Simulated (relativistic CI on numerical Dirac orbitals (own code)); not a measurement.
# Og37+: q coefficients and field-shift factors

Method of calculation: Dirac-Coulomb-Breit CI, separate exchange-only KLI orbitals for each configuration, derivatives by finite differences, unscaled Slater integrals, QED left out (own radial code, finite nucleus).

Configurations in the expansion (outside the closed core [Xe] 4f14): 5d¹⁰5f6s², 5d¹⁰5f³, 5d¹⁰5f²6s, 5d¹⁰5f6s6p, 5d¹⁰5f²6p, 5d¹⁰5f6p², 5d⁹5f²6s², 5d¹⁰6s²6p. Levels of other configurations are missing.

With x = (α/α₀)² − 1 an excitation energy changes as ω = ω₀ + qx; K = 2q/ω₀ is the relative enhancement. Terms are leading LS components, so labels can repeat. The field-shift factor is F = δν/δ⟨r²⟩ for the transition from the lowest level.

Lowest level 5d¹⁰5f³ ⁴I°9/2.

| Level | ω₀ (cm⁻¹) | q (cm⁻¹) | K | F (GHz/fm²) |
| --- | --- | --- | --- | --- |
| 5d¹⁰5f³ ²D°3/2 | 33967.2 | -3979 | -0.234 | 16.1 |
| 5d¹⁰5f³ ⁴G°5/2 | 56371.7 | -2333 | -0.0828 | 41.7 |
| 5d¹⁰5f³ ⁴I°11/2 | 93404.7 | 85960 | 1.84 | 90.5 |
| 5d¹⁰5f³ ²G°9/2 | 111514.7 | 82780 | 1.48 | 94 |
| 5d¹⁰5f³ ⁴F°5/2 | 123912.9 | 84260 | 1.36 | 98.1 |
| 5d¹⁰5f³ ⁴S°3/2 | 124469.9 | 81720 | 1.31 | 106 |
| 5d¹⁰5f³ ²K°13/2 | 124576.0 | 87310 | 1.4 | 101 |
| 5d¹⁰5f³ ²G°7/2 | 126342.8 | 83940 | 1.33 | 98.4 |
| 5d¹⁰5f³ ⁴G°7/2 | 141521.1 | 86650 | 1.22 | 109 |
| 5d¹⁰5f³ ²L°15/2 | 141708.2 | 87140 | 1.23 | 99.3 |
| 5d¹⁰5f³ ⁴D°5/2 | 151353.7 | 80490 | 1.06 | 106 |
| 5d¹⁰5f³ ⁴D°1/2 | 151885.8 | 83990 | 1.11 | 100 |
| 5d¹⁰5f³ ⁴D°3/2 | 152105.3 | 81310 | 1.07 | 105 |
| 5d¹⁰5f³ ²I°11/2 | 154405.1 | 81700 | 1.06 | 110 |
| 5d¹⁰5f³ ²H°9/2 | 167076.7 | 91360 | 1.09 | 110 |
| 5d¹⁰5f³ ⁴I°13/2 | 201545.9 | 166600 | 1.65 | 183 |
| 5d¹⁰5f³ ⁴D°7/2 | 215908.1 | 106200 | 0.984 | 173 |
| 5d¹⁰5f³ ²H°9/2 | 219184.8 | 168400 | 1.54 | 188 |
| 5d¹⁰5f³ ⁴I°15/2 | 224822.3 | 171600 | 1.53 | 189 |
| 5d¹⁰5f³ ²H°11/2 | 225256.4 | 168400 | 1.49 | 188 |
| 5d¹⁰5f³ ²G°7/2 | 226174.2 | 159000 | 1.41 | 184 |
| 5d¹⁰5f³ ⁴S°3/2 | 229071.0 | 167100 | 1.46 | 195 |
| 5d¹⁰5f³ ²D°5/2 | 240238.6 | 168600 | 1.4 | 196 |

At this charge transitions that keep the count of f electrons are usually good to a few per cent. Terms inside the open d or f shell come out 10 to 20 % too wide with unscaled integrals. Levels that differ in their count of f electrons can be misplaced by several ten thousand cm⁻¹, since the correlation energy of f electrons is missing or only estimated; rates across such gaps can be off by orders of magnitude.
